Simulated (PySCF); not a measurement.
**Basis-set dependence of population analyses: `C#C[Si@@H]1C=C(Cl)O1`**

Compound: C₄H₃ClOSi.
Cartesian coordinates in Å at the PBE0-D3(BJ)/def2-SVP level; atoms count from 1:
```
atom  x, y, z in Å
C1     2.8620    0.4055   -0.0421
C2     1.7524    0.0307    0.2880
Si3    0.1073   -0.5824    0.7610
C4    -1.2645   -0.5284   -0.4521
C5    -1.7293    0.4530    0.3556
Cl6   -3.1468    1.4021    0.2555
O7    -0.9090    0.6945    1.4084
H8     3.8400    0.7455   -0.3359
H9     0.2389   -1.6984    1.7271
H10   -1.6949   -0.9369   -1.3602
```

PBE0 throughout (PySCF), one geometry, spherical d and f functions. Geometry: PBE0-D3(BJ)/def2-SVP; no solvent, vibrations or thermal averaging. The first 7 of 10 kinds of atom are listed.

Mulliken charges (e):

```tsv
basis	functions	C1	C2	Si3	C4	C5	Cl6	O7
STO-3G	46	-0.116	-0.241	+0.834	-0.311	+0.073	-0.090	-0.285
6-31G	77	-0.286	-0.239	+1.020	-0.443	-0.051	+0.208	-0.593
pcSseg-0	77	-0.341	-0.446	+1.515	-0.746	+0.079	+0.136	-0.716
6-31G*	112	-0.160	-0.165	+0.643	-0.399	+0.178	+0.059	-0.545
cc-pVDZ	121	-0.127	-0.022	+0.578	-0.207	+0.162	-0.046	-0.354
def2-SVP	121	-0.202	-0.030	+0.683	-0.308	+0.287	-0.067	-0.414
aug-cc-pVDZ	196	+1.208	-0.721	+0.246	+0.339	+0.466	-0.104	-0.846
6-311+G(2d,p)	223	-0.362	-0.079	+1.046	-0.724	+0.223	+0.154	-0.509
def2-TZVP	247	-0.153	-0.162	+0.509	-0.400	+0.256	-0.043	-0.345
cc-pVTZ	260	-0.055	-0.236	+0.516	-0.379	+0.256	-0.065	-0.312
IGLO-III	293	-0.190	-0.227	+1.049	-0.431	+0.197	+0.065	-0.571
pcSseg-2	308	+0.029	-0.239	+0.830	-0.436	+0.359	-0.085	-0.497
```

IAO charges (e):

| basis | functions | C1 | C2 | Si3 | C4 | C5 | Cl6 | O7 |
| --- | --- | --- | --- | --- | --- | --- | --- | --- |
| STO-3G | 46 | -0.122 | -0.317 | +1.026 | -0.473 | +0.035 | -0.004 | -0.375 |
| 6-31G | 77 | -0.135 | -0.320 | +1.028 | -0.533 | +0.154 | +0.022 | -0.550 |
| pcSseg-0 | 77 | -0.122 | -0.331 | +1.055 | -0.545 | +0.150 | +0.028 | -0.548 |
| 6-31G* | 112 | -0.132 | -0.355 | +1.156 | -0.568 | +0.193 | +0.016 | -0.585 |
| cc-pVDZ | 121 | -0.145 | -0.346 | +1.145 | -0.572 | +0.199 | +0.015 | -0.577 |
| def2-SVP | 121 | -0.136 | -0.346 | +1.153 | -0.575 | +0.198 | +0.024 | -0.582 |
| aug-cc-pVDZ | 196 | -0.151 | -0.345 | +1.156 | -0.581 | +0.204 | +0.015 | -0.590 |
| 6-311+G(2d,p) | 223 | -0.150 | -0.355 | +1.186 | -0.589 | +0.200 | +0.021 | -0.598 |
| def2-TZVP | 247 | -0.149 | -0.358 | +1.197 | -0.593 | +0.201 | +0.023 | -0.600 |
| cc-pVTZ | 260 | -0.150 | -0.355 | +1.183 | -0.589 | +0.203 | +0.019 | -0.595 |
| IGLO-III | 293 | -0.151 | -0.357 | +1.194 | -0.594 | +0.200 | +0.025 | -0.600 |
| pcSseg-2 | 308 | -0.148 | -0.358 | +1.194 | -0.592 | +0.201 | +0.022 | -0.599 |

Problem. Which scheme is steadiest as the basis changes?

Solution. Largest range over the bases for any column: IAO 0.22 e, Mulliken 1.57 e. IAO charges move least and Mulliken charges most, counted in e. Without the minimal STO-3G basis the ranges are IAO 0.17, Mulliken 1.57 e.

Problem. How much do the charges still move between the two largest bases, IGLO-III and pcSseg-2?

Solution. At most, over all atoms: Mulliken 0.219 e, IAO 0.004 e.

Problem. What do the same runs give for the total energy, the frontier levels and the dipole moment?

Solution. 
```json
{"basis": "STO-3G", "energy (Eh)": "-967.2687", "HOMO (eV)": "-4.22", "LUMO (eV)": "3.06", "μ (D)": "3.14"}
{"basis": "6-31G", "energy (Eh)": "-978.3479", "HOMO (eV)": "-7.02", "LUMO (eV)": "-1.02", "μ (D)": "3.35"}
{"basis": "pcSseg-0", "energy (Eh)": "-977.1201", "HOMO (eV)": "-7.25", "LUMO (eV)": "-1.24", "μ (D)": "3.30"}
{"basis": "6-31G*", "energy (Eh)": "-978.4904", "HOMO (eV)": "-6.86", "LUMO (eV)": "-0.95", "μ (D)": "2.64"}
{"basis": "cc-pVDZ", "energy (Eh)": "-978.5453", "HOMO (eV)": "-6.93", "LUMO (eV)": "-1.01", "μ (D)": "2.39"}
{"basis": "def2-SVP", "energy (Eh)": "-978.1255", "HOMO (eV)": "-6.99", "LUMO (eV)": "-1.06", "μ (D)": "2.38"}
{"basis": "aug-cc-pVDZ", "energy (Eh)": "-978.5647", "HOMO (eV)": "-7.10", "LUMO (eV)": "-1.27", "μ (D)": "2.44"}
{"basis": "6-311+G(2d,p)", "energy (Eh)": "-978.6241", "HOMO (eV)": "-7.12", "LUMO (eV)": "-1.32", "μ (D)": "2.43"}
{"basis": "def2-TZVP", "energy (Eh)": "-978.6515", "HOMO (eV)": "-7.08", "LUMO (eV)": "-1.24", "μ (D)": "2.34"}
{"basis": "cc-pVTZ", "energy (Eh)": "-978.6496", "HOMO (eV)": "-7.06", "LUMO (eV)": "-1.18", "μ (D)": "2.37"}
{"basis": "IGLO-III", "energy (Eh)": "-978.6479", "HOMO (eV)": "-7.07", "LUMO (eV)": "-1.25", "μ (D)": "2.26"}
{"basis": "pcSseg-2", "energy (Eh)": "-978.6649", "HOMO (eV)": "-7.13", "LUMO (eV)": "-1.30", "μ (D)": "2.49"}
```

The dipole is fixed by the density alone, so its range of 1.09 D shows that the density itself changes with the basis, not only its division among atoms.

Cost: 12 timed runs behind this (inputs of 10 atoms) needed 3.9 to 55 s of wall time each (median 19 s), on one thread of Arm Neoverse V1. Of these: PBE0/STO-3G NMR shielding, 3.9 s; PBE0/6-31G NMR shielding, 7.8 s; PBE0/6-31G* NMR shielding, 11 s; PBE0/6-311+G(2d,p) NMR shielding, 30 s; PBE0/cc-pVTZ NMR shielding, 40 s; PBE0/pcSseg-2 NMR shielding, 55 s. Each time covers all that its run computed. The hosts were shared, so the times are rough.
